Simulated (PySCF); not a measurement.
**Working out the ionisation energy of Rh²⁺**

Rh²⁺ [Kr] 4d7 (4F) → Rh³⁺ [Kr] 4d6 (5D). Computed with PySCF 2.14 in aug-cc-pwCVDZ-PP with ECP28MDF (6s6p5d3f, 70 functions), with a scalar-relativistic core potential. Frozen: nothing. Energies in hartree (1 hartree = 27.21139 eV):

```tsv
part	Rh²⁺ (lower)	Rh³⁺ (upper)
UHF	-108.564455	-107.487035
CCSD correlation	-0.420814	-0.383837
(T)	-0.008383	-0.006753
```

Q: What does Hartree-Fock give?

A: (-107.487035) − (-108.564455) = 1.077420 hartree = 29.318 eV.

Q: What do CCSD and CCSD(T) give?

A: The CCSD correlation energies differ by 0.036977 hartree = 1.006 eV and the triples by 0.001630 hartree = 0.044 eV, so CCSD gives 30.324 eV and CCSD(T) 30.368 eV.

Reference: 31.06 eV (semi-empirical (NIST evaluation); NIST Atomic Spectra Database, ionization energies), between the lowest levels; spin-orbit coupling is absent from the calculation.

A double-zeta basis recovers only part of the correlation energy.

What remains against the reference includes basis incompleteness and higher excitations.
